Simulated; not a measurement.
The numbers below are computed, except where a source is named.
The curium ion Cm32+, configuration [Kr] 4d10 4f14 5s2 5p2 (the NIST ground configuration). Level of theory: Dirac Kohn-Sham, LB94 model potential, spin-unpolarised, spherical densities, finite nucleus; open shells fill j = l - 1/2 first; Fermi nuclear charge, rms radius 5.8153 fm (a radial shooting solver on a logarithmic mesh with Libxc functionals).

Unscreened Slater integrals over Kohn-Sham orbitals (cm^-1). Large and small components are both included. Empty in this configuration: 5p3/2.

integral,value
"F0(5p1/2,5p1/2)",339730
"F0(5p1/2,5s1/2)",342520
"G1(5p1/2,5s1/2)",235700
"F0(5p1/2,4f7/2)",408000
"G4(5p1/2,4f7/2)",44762
"F0(5p1/2,4f5/2)",409290
"G2(5p1/2,4f5/2)",47843
"F0(5p1/2,5p3/2)",323850
"G2(5p1/2,5p3/2)",162120
"F0(5s1/2,5s1/2)",345460
"F0(5s1/2,4f7/2)",412950
"G3(5s1/2,4f7/2)",48765
"F0(5s1/2,4f5/2)",414240
"G3(5s1/2,4f5/2)",47616
"F0(5s1/2,5p3/2)",326170
"G1(5s1/2,5p3/2)",208370
"F0(4f7/2,4f7/2)",622380
"F2(4f7/2,4f7/2)",325350
"F4(4f7/2,4f7/2)",211160
"F6(4f7/2,4f7/2)",154100
"F0(4f7/2,4f5/2)",627090
"F2(4f7/2,4f5/2)",327190
"F4(4f7/2,4f5/2)",212220
"G2(4f7/2,4f5/2)",323660
"G4(4f7/2,4f5/2)",210030
"G6(4f7/2,4f5/2)",153270
"F0(4f7/2,5p3/2)",380080
"F2(4f7/2,5p3/2)",125550
"G2(4f7/2,5p3/2)",37134
"G4(4f7/2,5p3/2)",35389
"F0(4f5/2,4f5/2)",631940
"F2(4f5/2,4f5/2)",329220
"F4(4f5/2,4f5/2)",213420
"F0(4f5/2,5p3/2)",381190
"F2(4f5/2,5p3/2)",124200
"G2(4f5/2,5p3/2)",36394
"G4(4f5/2,5p3/2)",34707
"F0(5p3/2,5p3/2)",310950
"F2(5p3/2,5p3/2)",166570

The calculation behind this took 0.18 s (wall time) on one thread (processor not recorded).
